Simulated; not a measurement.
## One step, several reactants

Four-centre ligand exchange: in every member these bonds form or tighten: Cl–H, F–Si; these break or loosen: Cl–Si, F–H. Only the spectator groups change.

Gas-phase electronic energies, without zero-point energy, by CCSD(T) at an estimated basis limit (MP2 extrapolated from triple and quadruple zeta, plus CCSD(T) − MP2 in triple zeta); the program, def2-TZVPP and QZVPP, frozen cores, on PBE0-D4/def2-TZVP structures. Extrapolation: Hartree–Fock as exp(−7.88 √X), correlation as X^−2.97. All energies, in kcal/mol, count from the separated reactants, without counterpoise correction; the start and end structures are the complexes reached by relaxing down from the saddle, and deeper ones may exist. Brackets give SMILES, or, where every atom is bracketed, only which atoms are joined. Steps whose reference was doubtful or whose search ended elsewhere are left out.

| reactants | products | start structure | saddle | end structure | saddle by PBE-D4/TZ |
| --- | --- | --- | --- | --- | --- |
| SiCl₄ ([Cl][Si]([Cl])([Cl])[Cl]) + HF | SiCl₃F ([F][Si]([Cl])([Cl])[Cl]) + HCl | -1.71 | 33.51 | -13.22 | 24.28 |
| SiNH₄Cl ([NH2][SiH2][Cl]) + HF | SiNH₄F ([NH2][SiH2][F]) + HCl | -5.21 | 24.26 | -13.91 | 15.21 |
| Si₂H₅Cl ([SiH3][SiH2][Cl]) + HF | Si₂H₅F ([F][SiH2][SiH3]) + HCl | -3.39 | 26.76 | -9.75 | 18.50 |
| CH₅ClSi ([CH3][SiH2][Cl]) + HF | CH₅FSi ([CH3][SiH2][F]) + HCl | -4.26 | ? | -11.66 | 19.08 |

**Question.** What is the height of the saddle for CH₅ClSi ([CH3][SiH2][Cl]) + HF? (Judge from chemistry; the value comes from the calculation.)

**Answer.** Computed: 27.64 kcal/mol relative to the separated reactants, between the members at 26.76 and 33.51; above its start structure the barrier is 27.64 − (-4.26) ≈ 31.90 kcal/mol.

**Question.** How do the PBE-D4 saddles lie against the coupled-cluster estimate?

**Answer.** All lower, by 8.26 to 9.23 kcal/mol.

T1 diagnostic: at most 0.013.

For scale, one of the runs: CCSD(T)/def2-TZVPP, 255 basis functions, launched by `dft run in.yaml --threads 8 --pin off --events-out ev --progress --plain --max-ram 19148MiB`. Hardware: 8 CPU threads of an Arm Neoverse V1, shared host. Wall time 2.3 min; peak host memory 5.2 GiB.
